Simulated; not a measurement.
Reaction (redistribution): `O[SiH2][SiH](O)[SiH3]` + `BBO` → `BB[SiH2]O` + `O[SiH](O)[SiH3]`

Computed with an electronic-structure code on PBE0-D4/def2-TZVP structures; ΔE is electronic, products minus reactants. CCSD(T)/CBS is the MP2 limit (def2-TZVPP, def2-QZVPP) plus CCSD(T) − MP2 in def2-TZVPP, frozen cores. This one scheme is used for every species. Functionals use def2-TZVPP. B3LYP here is the variant with VWN-RPA as its local correlation; programs differ in this. Each species was taken in one conformer, which may not be the lowest. Close contacts that the SMILES don't draw, and that count in the energies: H···B 1.34 Å in `BB[SiH2]O`.

`O[SiH2][SiH](O)[SiH3]`:

Cartesian coordinates in Å:
```
O -2.475 -0.666 -0.622
Si -1.548 -0.160 0.666
Si 0.319 0.670 -0.501
O 0.204 -0.004 -2.012
Si 2.354 0.072 0.485
H -3.299 -1.121 -0.442
H -2.271 0.851 1.491
H -1.238 -1.307 1.568
H 0.243 2.160 -0.569
H -0.675 -0.332 -2.227
H 3.517 0.548 -0.312
H 2.448 -1.404 0.639
H 2.421 0.693 1.838
```

`BBO`:

```xyz
7

B    -0.838    0.388    0.782
B     0.181   -0.230   -0.388
O     1.522   -0.021   -0.395
H    -1.397    1.441    0.647
H    -1.131   -0.237    1.764
H    -0.307   -0.899   -1.276
H     1.970   -0.442   -1.134
```

`BB[SiH2]O`:

Cartesian coordinates in Å:
```
B -0.587 -0.708 1.062
B -1.318 -0.167 -0.085
Si 0.724 0.527 -0.279
O 1.345 -0.423 -1.472
H -0.008 -1.048 2.028
H -1.454 0.309 1.165
H -1.984 0.287 -0.944
H 1.694 0.708 0.834
H 0.480 1.867 -0.864
H 1.108 -1.352 -1.445
```

`O[SiH](O)[SiH3]`:

```xyz
10

O    -1.302   -0.297   -1.477
Si   -0.700    0.386   -0.103
O    -0.008    1.857   -0.370
Si    1.009   -0.903    0.850
H    -0.675   -0.545   -2.159
H    -1.904    0.520    0.758
H    -0.578    2.573   -0.656
H     2.106   -1.102   -0.138
H     0.483   -2.242    1.234
H     1.570   -0.247    2.061
```

| level | ΔE (kJ/mol) |
| --- | --- |
| PBE-D4 | -11.9 |
| B3LYP-D4 | 17.9 |
| CCSD(T)/def2-TZVPP | 1.5 |
| MP2/def2-QZVPP | -19.4 |

Problem. What does CCSD(T)/CBS give? (An estimate is asked.)

Solution. The calculation gave: -5.3 kJ/mol. The listed levels differ from it by -6.6, 23.2, 6.8, -14.1 kJ/mol.

Largest T1 diagnostic among the species: 0.013.

In def2-TZVPP, CCSD(T) changes the Hartree–Fock value by −72.3 kJ/mol (the triples alone add −11.5 kJ/mol) and MP2 changes it by −88.6 kJ/mol. From PBE to PBE0 (25 % exact exchange), in def2-TZVPP and without D4, ΔE moves by +7.6 kJ/mol.

CCSD(T)/CBS has its own doubt, a few kJ/mol and more with outer-core shells, so smaller differences from it don't rank the levels.

Wall times of runs on species here (7 to 13 atoms): PBE-D4/def2-TZVPP single point (4 runs), 1.2 to 4.3 s each on 2 to 4 threads; PBE0-D4/def2-TZVPP single point (4 runs), 1.2 to 5.5 s each on 2 to 4 threads; MP2/def2-QZVPP single point (3 runs), 6.5 to 37 s each on 2 to 4 threads; PBE0-D4/def2-TZVP relaxation (4 runs), 7 s to 2.3 min each on 2 to 4 threads, plus one NVIDIA H100 GPU for one of the runs; CCSD(T)/def2-TZVPP single point (4 runs), 4.2 s to 5.7 min each on 2 to 4 threads, plus one NVIDIA H100 GPU for one of the runs; PBE0-D4/def2-TZVP vibrational analysis (3 runs), 35 s to 1.9 min each on 2 threads, plus one NVIDIA H100 GPU for one of the runs. They ran on various AMD EPYC and Arm Neoverse processors. The hosts and some GPUs were shared, and the program was a development build.
